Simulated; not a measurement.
Exchange energies: the exact (Fock) value of the Kohn-Sham orbitals and density-functional approximations, in hartree. Species: Lu+ [Xe] 4f14 6s2; Rf2+ [Rn] 5f14 7s2. Method: non-relativistic Kohn-Sham, exchange-only PBE, spin-polarised, spherical densities, point nucleus; computed with a radial shooting solver on a logarithmic mesh with Libxc functionals. Every spin shell is full or empty, so the densities are truly spherical. Functionals are evaluated on that one density, not self-consistently.

functional       Lu+      Rf2+
exact       -282.202  -527.392
LDA          -271.46   -509.74
B88          -283.06   -527.80
PBE          -281.88   -525.80
revPBE       -282.15   -526.15
RPBE         -282.25   -526.29
PW91         -283.01   -527.72
PW86         -281.93   -525.04
WC           -281.00   -524.60
B86b         -282.90   -527.41
G96          -284.14   -530.04
EV93         -281.54   -524.53
revTPSS      -280.25   -522.85
SCAN         -282.92   -527.40
MVS          -282.80   -527.59

Of two timed runs behind this, the shorter took 0.24 s of wall time and the longer 0.28 s, on one thread (processor not recorded).
